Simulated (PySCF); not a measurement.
Isomers of C5H8FNSi.

All values: CAM-B3LYP/def2-SVPD (PySCF) at GFN2-xTB geometries, gas phase, one conformer each. Core orbitals are frozen in the response; Δα² is half the sum of the squared differences of the principal polarisabilities.

(1) Rank by polarisability anisotropy Δα, highest first.
A. `[CH:1]#[C:2][C@@H:3]1[CH2:4][Si@H:5]([CH2:6][F:7])[NH:8]1` with C4–Si5–C6–F7 177°, C2–C3–C4–Si5 -127°, C3–C4–Si5–C6 119°, C4–Si5–N8–C3 -8°, C2–C3–N8–Si5 130°
B. `[CH3:1][C@H:2]([SiH3:3])/[C:4]([C:5]#[N:6])=[CH:7]/[F:8]` with C1–C2–C4–C5 53°
C. `[N:1]#[C:2][C@:3]1([F:4])[CH2:5][CH2:6][CH2:7][SiH2:8]1` with C2–C3–C5–C6 -160°, C3–C5–C6–C7 51°, C5–C6–C7–Si8 -40°, C6–C7–Si8–C3 16°
D. `[CH3:1][SiH2:2][n:3]1[cH:4][cH:5][cH:6][c:7]1[F:8]` with C1–Si2–N3–C4 119°

(2) Rank by dipole moment, lowest first.
A. `[CH:1]#[C:2][C@@H:3]1[CH2:4][Si@H:5]([CH2:6][F:7])[NH:8]1` with C4–Si5–C6–F7 177°, C2–C3–C4–Si5 -127°, C3–C4–Si5–C6 119°, C4–Si5–N8–C3 -8°, C2–C3–N8–Si5 130°
B. `[N:1]#[C:2][C@:3]1([F:4])[CH2:5][CH2:6][CH2:7][SiH2:8]1` with C2–C3–C5–C6 -160°, C3–C5–C6–C7 51°, C5–C6–C7–Si8 -40°, C6–C7–Si8–C3 16°
C. `[CH3:1][SiH2:2][n:3]1[cH:4][cH:5][cH:6][c:7]1[F:8]` with C1–Si2–N3–C4 119°

## Answers

(1) A (5.20 Å³), D (4.92 Å³), C (3.26 Å³), B (3.01 Å³).

(2) A (1.45 D), C (1.86 D), B (4.76 D).

All values together:

```json
{"SMILES": "C#C[C@@H]1C[Si@H](CF)N1", "μ (D)": "1.45", "HOMO (eV)": "-8.43", "LUMO (eV)": "0.78", "α (Å³)": "13.07", "Δα (Å³)": "5.20"}
{"SMILES": "N#C[C@]1(F)CCC[SiH2]1", "μ (D)": "4.76", "HOMO (eV)": "-9.78", "LUMO (eV)": "0.62", "α (Å³)": "12.57", "Δα (Å³)": "3.26"}
{"SMILES": "C[C@H]([SiH3])/C(C#N)=C/F", "μ (D)": "4.72", "HOMO (eV)": "-8.99", "LUMO (eV)": "-0.40", "α (Å³)": "13.44", "Δα (Å³)": "3.01"}
{"SMILES": "C[SiH2]n1cccc1F", "μ (D)": "1.86", "HOMO (eV)": "-7.42", "LUMO (eV)": "1.11", "α (Å³)": "13.00", "Δα (Å³)": "4.92"}
```

Conformers: `[CH:1]#[C:2][C@@H:3]1[CH2:4][Si@H:5]([CH2:6][F:7])[NH:8]1` with C4–Si5–C6–F7 177°, C2–C3–C4–Si5 -127°, C3–C4–Si5–C6 119°, C4–Si5–N8–C3 -8°, C2–C3–N8–Si5 130°; `[N:1]#[C:2][C@:3]1([F:4])[CH2:5][CH2:6][CH2:7][SiH2:8]1` with C2–C3–C5–C6 -160°, C3–C5–C6–C7 51°, C5–C6–C7–Si8 -40°, C6–C7–Si8–C3 16°; `[CH3:1][C@H:2]([SiH3:3])/[C:4]([C:5]#[N:6])=[CH:7]/[F:8]` with C1–C2–C4–C5 53°; `[CH3:1][SiH2:2][n:3]1[cH:4][cH:5][cH:6][c:7]1[F:8]` with C1–Si2–N3–C4 119°.

Cost: 4 timed runs behind this (TDDFT CAM-B3LYP/def2-SVPD; inputs of 16 atoms) took 59 s to 2.4 min of wall time each, on one thread of Arm Neoverse V1 or Intel Xeon at 2.5 GHz (where recorded). Some hosts were shared, so the times are rough.
